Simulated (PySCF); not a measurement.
Job file and geometry (Å, from GFN2-xTB) of an NMR shielding run on `C[C](C)(C)[Ga@H-]([NH3+])[CH2]F`, C5H15FGaN, PySCF, GIAO PBE0/pcSseg-1 NMR shielding, non-relativistic, gas phase; density fitting, a coarse starting grid and PySCF grid level 2 are the driver's defaults:

```
$ OMP_NUM_THREADS=1 python probes_run.py task.json out

{"job": {"kind": "nmr", "xc": "PBE0", "basis": "pcSseg-1"}, "charge": 0, "multiplicity": 1}
C     -1.701207    -0.876494    -0.963806
C     -1.051852    -0.045744     0.145016
C     -1.945720     1.165662     0.434486
C     -0.925728    -0.886485     1.416137
Ga     0.785249     0.682763    -0.463399
N      1.921322    -1.040224    -1.216368
C      2.241785     1.310126     0.838156
F      3.307444     1.199583    -0.107168
H     -1.139494    -1.796421    -1.139849
H     -1.725464    -0.304299    -1.893721
H     -2.726274    -1.148508    -0.702352
H     -1.524608     1.762385     1.247800
H     -2.015653     1.800217    -0.452666
H     -2.954234     0.856518     0.718809
H     -0.454321    -0.300387     2.208105
H     -0.311440    -1.771636     1.235953
H     -1.903210    -1.218446     1.772191
H      0.878938     1.452259    -1.834277
H      1.525731    -1.417975    -2.074505
H      2.084224    -1.807832    -0.567971
H      2.822472    -0.620335    -1.443396
H      2.263615     2.352056     1.170164
H      2.543672     0.680202     1.682740
```

**Question.** Write the output of this run.

**Answer.** 
```
coarse grid: 80816 points
cycle   1  E = -2277.9686444520  dE = -2.274e-01  |g| = 1.091e+00  |ddm| = 4.061e+00
cycle   2  E = -2277.8807864016  dE =  8.786e-02  |g| = 1.321e+00  |ddm| = 1.457e+00
cycle   3  E = -2278.1061888476  dE = -2.254e-01  |g| = 1.241e-01  |ddm| = 9.173e-01
cycle   4  E = -2278.1086582574  dE = -2.469e-03  |g| = 5.491e-02  |ddm| = 1.311e-01
cycle   5  E = -2278.1092084498  dE = -5.502e-04  |g| = 9.927e-03  |ddm| = 3.981e-02
cycle   6  E = -2278.1092264435  dE = -1.799e-05  |g| = 2.619e-03  |ddm| = 1.173e-02
cycle   7  E = -2278.1092276795  dE = -1.236e-06  |g| = 7.236e-04  |ddm| = 2.233e-03
final grid: 172512 points
cycle   8  E = -2278.1092226492  dE = -2.050e-07  |g| = 8.294e-04  |ddm| = 3.640e-03
cycle   9  E = -2278.1092225674  dE =  8.177e-08  |g| = 1.071e-03  |ddm| = 1.425e-03
cycle  10  E = -2278.1092227813  dE = -2.139e-07  |g| = 9.002e-05  |ddm| = 7.876e-04
cycle  11  E = -2278.1092227830  dE = -1.758e-09  |g| = 1.339e-05  |ddm| = 8.819e-05
cycle  12  E = -2278.1092227831  dE = -3.547e-11  |g| = 5.056e-06  |ddm| = 1.641e-05
converged SCF energy = -2278.1092227831

GIAO shielding tensors (ppm)
atom      isotropic    diamagn.    paramagn.     s11        s22        s33       span
  0 C      154.541     248.406     -93.865    135.920    143.124    184.580     48.660
  1 C      160.522     246.865     -86.344    155.779    160.654    165.132      9.353
  2 C      156.422     248.248     -91.826    138.585    145.041    185.641     47.055
  3 C      154.332     248.620     -94.289    138.764    140.520    183.711     44.947
  4 Ga    1458.644    2638.783   -1180.138   1342.308   1467.133   1566.492    224.184
  5 N      244.697     317.736     -73.038    225.327    251.615    257.150     31.823
  6 C       98.079     251.948    -153.870     35.748     73.332    185.156    149.408
  7 F      481.142     475.432       5.710    412.130    486.471    544.825    132.695
  8 H       30.744      32.724      -1.980     25.961     29.921     36.349     10.388
  9 H       30.088      31.812      -1.724     25.702     28.440     36.122     10.420
 10 H       30.881      31.594      -0.713     27.416     28.077     37.150      9.734
 11 H       30.518      31.617      -1.098     25.668     29.060     36.827     11.158
 12 H       30.250      31.265      -1.015     25.488     28.603     36.658     11.170
 13 H       31.026      31.243      -0.217     27.639     28.104     37.336      9.697
 14 H       30.330      32.470      -2.141     25.704     29.096     36.189     10.484
 15 H       30.550      32.939      -2.389     25.796     29.540     36.315     10.519
 16 H       30.835      31.876      -1.040     27.376     28.008     37.122      9.745
 17 H       27.146      30.389      -3.243     21.395     22.655     37.388     15.992
 18 H       30.041      30.581      -0.541     23.293     26.452     40.378     17.085
 19 H       30.043      31.177      -1.134     23.885     25.863     40.380     16.495
 20 H       28.936      29.173      -0.237     20.505     27.191     39.112     18.607
 21 H       26.276      30.272      -3.996     21.448     26.750     30.630      9.183
 22 H       26.500      31.212      -4.712     21.161     27.309     31.030      9.869
```

Relativistic effects, spin–orbit coupling among them, are left out; they matter for Ga and for the light atoms bonded to it.

Size and cost of the density-fitted run: 235 basis functions, 65 s wall time on 1 thread of an Arm Neoverse V1, shared host; peak memory 1.1 GiB.
